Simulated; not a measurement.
Reaction (cleavage of the B–Ga bond): `FC[B](Cl)[GaH2]` + NH₃ → `NB(Cl)CF` + `[GaH3]`

Isolated molecules relaxed with PBE0-D4/def2-TZVP; ΔE leaves out vibrations. CBS: MP2 limit from def2 TZ/QZ plus the TZ coupled-cluster correction, frozen cores. This one scheme is used for every species. DFT in def2-TZVPP. For Ga outer-core shells are correlated without core-valence functions, which leaves a few kJ/mol of doubt a bond. Scalar relativity is left out up to krypton. One conformer a species, not always the lowest.

Is it downhill or uphill in electronic energy at CCSD(T)/CBS, and by how much? (Best estimate.)

The program gave: Downhill: ΔE = -28.8 kcal/mol.

What do these levels give: B97M-V, r2SCAN0-D4, PBE-QIDH, r2SCAN, PBE0, CCSD/def2-SVP? (An estimate is asked.)

The program gave: B97M-V -32.4, r2SCAN0-D4 -31.3, PBE-QIDH -31.0, r2SCAN -30.6, PBE0 -30.2, CCSD/def2-SVP -35.0 kcal/mol.

Largest T1 diagnostic among the species: 0.013.

From r2SCAN to r2SCAN0 (25 % exact exchange), in def2-TZVPP and without D4, ΔE moves by −0.9 kcal/mol. Leaving LDA and LC-ωPBE aside and taking each functional with its dispersion term where it has one, the values, not all of them listed here, spread over 4.0 kcal/mol, from CAM-B3LYP-D4 to revPBE-D4. LDA lies −3.2 kcal/mol from PBE without D4. At CCSD(T), def2-SVP lies −6.0 kcal/mol from the extrapolated value and def2-TZVPP −1.1 kcal/mol.

Wall times of runs on species here (4 to 9 atoms): revPBE-D4/def2-TZVPP single point (4 runs), 0.56 to 3.5 s each; PBE0-D4/def2-TZVP vibrational analysis (4 runs), 7.5 s to 5.1 min each. They ran on 2 to 4 threads of various AMD EPYC, Arm Neoverse and Intel Xeon processors (where recorded). Some hosts were shared, so the times are rough. The program was a development build.
